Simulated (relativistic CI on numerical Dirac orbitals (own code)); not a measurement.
## Level scheme of Mt80+

Calculated at this level of theory: Dirac-Coulomb-Breit CI, separate exchange-only KLI orbitals for each configuration, model QED, unscaled Slater integrals (own radial code, finite nucleus).

CI space (outside the closed core [Ar]): 3d¹⁰4s, 3d¹⁰4p, 3d¹⁰4d, 3d¹⁰4f, 3d¹⁰5s, 3d¹⁰5p, 3d¹⁰5d, 3d¹⁰5f, 3d⁹4s², 3d¹⁰5g, 3d⁹4p², 3d⁸4s4p², 3d¹⁰6s, 3d⁹4p4d, 3d⁹4s4p, 3d¹⁰6p. Levels of other configurations are missing.

The lowest level is 3d¹⁰4s ²S1/2, with 100 % of that term; Hund's rules for 3d¹⁰4s give ²S with J = 1/2, in agreement.

```csv
No.,Configuration,Term,J,E (10³ cm⁻¹),%,Landé g,Lifetime (s),jj configuration (%)
1,3d¹⁰4s,²S,1/2,0.0,100,1.981,,4s (100)
2,3d¹⁰4p,²P°,1/2,1605.5,100,0.645,7.78e-12,4p1/2 (100)
3,3d¹⁰4p,²P°,3/2,8339.1,100,1.319,5.16e-14,4p3/2 (100)
4,3d¹⁰4d,²D,3/2,10552.8,100,0.785,4.39e-14,4d3/2 (100)
5,3d¹⁰4d,²D,5/2,11795.5,100,1.187,5.44e-13,4d5/2 (100)
6,3d¹⁰4f,²F°,5/2,14043.7,100,0.844,7.62e-13,4f5/2 (100)
7,3d¹⁰4f,²F°,7/2,14441.3,100,1.131,1.67e-12,4f7/2 (100)
8,3d¹⁰5s,²S,1/2,24300.9,100,1.990,9.88e-15,5s (100)
9,3d¹⁰5p,²P°,1/2,25086.7,100,0.653,1.06e-14,5p1/2 (100)
10,3d¹⁰5p,²P°,3/2,28302.8,100,1.325,3.11e-14,5p3/2 (100)
11,3d¹⁰5d,²D,3/2,29378.6,100,0.791,2.46e-14,5d3/2 (100)
12,3d¹⁰5d,²D,5/2,29993.8,100,1.192,1.62e-14,5d5/2 (100)
13,3d⁹4s²,²D,5/2,30269.7,100,1.173,1.20e-11,3d5/2^5 (100)
14,3d¹⁰5f,²F°,5/2,31006.6,100,0.849,8.72e-15,5f5/2 (100)
15,3d¹⁰5f,²F°,7/2,31225.3,100,1.135,8.68e-15,5f7/2 (100)
16,3d⁹4s4p,⁴D°,5/2,31674.6,29,1.244,3.90e-11,3d5/2^5 4s 4p1/2 (100)
17,3d¹⁰5g,²G,7/2,31788.2,100,0.881,4.92e-15,5g7/2 (100)
18,3d⁹4s4p,²F°,7/2,31790.6,43,1.215,1.51e-11,3d5/2^5 4s 4p1/2 (100)
19,3d⁹4s4p,²F°,5/2,31803.5,37,1.122,7.95e-12,3d5/2^5 4s 4p1/2 (100)
20,3d⁹4s4p,²P°,3/2,31815.7,39,1.118,6.41e-12,3d5/2^5 4s 4p1/2 (100)
21,3d¹⁰5g,²G,9/2,31890.3,100,1.104,5.02e-15,5g9/2 (100)
22,3d⁹4p²,²D,5/2,33481.0,37,1.174,3.20e-12,3d5/2^5 4p1/2^2 (100)
23,3d⁹4s²,²D,3/2,33634.2,100,0.770,3.82e-12,3d3/2^3 3d5/2^6 (100)
24,3d⁹4s4p,⁴F°,3/2,35041.8,64,0.609,9.02e-14,3d3/2^3 3d5/2^6 4s 4p1/2 (100)
25,3d⁹4s4p,²F°,5/2,35156.9,40,0.989,6.88e-12,3d3/2^3 3d5/2^6 4s 4p1/2 (100)
26,3d⁹4s4p,²P°,3/2,35191.0,29,1.078,1.65e-14,3d3/2^3 3d5/2^6 4s 4p1/2 (100)
27,3d⁹4s4p,⁴D°,1/2,35203.3,52,0.406,1.42e-14,3d3/2^3 3d5/2^6 4s 4p1/2 (100)
28,3d¹⁰6s,²S,1/2,36489.5,100,1.994,1.15e-14,6s (100)
29,3d⁹4p²,²D,3/2,36863.2,43,0.769,1.81e-14,3d3/2^3 3d5/2^6 4p1/2^2 (100)
30,3d¹⁰6p,²P°,1/2,36926.4,100,0.658,1.21e-14,6p1/2 (100)
```

Energies count from the lowest computed level; ° marks odd parity; lifetimes are radiative, by E1, M1, E2, M2, E3 decay to levels of this space only. Filled j subshells are mostly left out of the jj labels.

The mean weight of the leading LS term, summed over parents, in these 30 levels is 80 %, and that of the leading jj configuration (from the same eigenvectors) 100 %, so jj coupling describes them better and the LS labels are nominal.

At this charge energies of transitions that change n are usually good to better than 1 %, and those within a shell (Δn = 0) to a few per cent.

LS names give the leading component of a level, which can be under half, so a name can repeat, a term be missing and a line seem to break the LS rules.

The calculation behind this took 1 s of wall time on one thread (processor not recorded).
